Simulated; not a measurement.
Reactions of `C=C[SiH2]Cl`.

Program: an electronic-structure code. Geometries: PBE0-D4/def2-TZVP. ΔE: electronic, gas phase. CBS: MP2 limit from def2 TZ/QZ plus the TZ coupled-cluster correction, frozen cores. This one scheme is used for every species. Functionals use def2-TZVPP. Elements past krypton have def2 core potentials. For Cd outer-core shells are correlated without core-valence functions, which leaves a few kJ/mol of doubt a bond. Each species was taken in one conformer, which may not be the lowest.

```tsv
reaction	PBE0-D4 (kJ/mol)
`C=C[SiH2]Cl` + `BN` → `NB[SiH2]Cl` + ethylene	16
`C=C[SiH2]Cl` + `BNC` → `BN(C)[SiH2]Cl` + ethylene	-36
`C=C[SiH2]Cl` + `[AlH3]` → `C=C[SiH2][AlH2]` + HCl	86
`C=C[SiH2]Cl` + H₂S → `C=C[SiH2]S` + HCl	35
`C=C[SiH2]Cl` + `[NH2][Cd][O][SiH3]` → `C=C[SiH2]O[SiH3]` + `[NH2][Cd][Cl]`	-103
`C=C[SiH2]Cl` + `O[SiH2][SiH3]` → `C=CO[SiH2][SiH3]` + `[SiH3]Cl`	63
`C=C[SiH2]Cl` + `[OH][AlH2]` → `C=C[O][AlH2]` + `[SiH3]Cl`	62
`C=C[SiH2]Cl` + `CO[SiH](F)S` → `CO[SiH](F)S[SiH2]Cl` + ethylene	-67
```

Problem. Give the CCSD(T)/CBS values in the same order. (Estimate.)

Solution. Computed: 22, -44, 98, 38, -105, 72, 72, -65 kJ/mol.

Largest T1 diagnostic: 0.015, for `[NH2][Cd][O][SiH3]`.

Wall-clock times of runs on species here: PBE0-D4/def2-TZVP vibrational analysis (20 runs), 1.5 s to 3.8 min each. They ran on 2 to 4 threads of various AMD EPYC, Arm Neoverse and Intel Xeon processors (where recorded). Some shared hosts; development build.
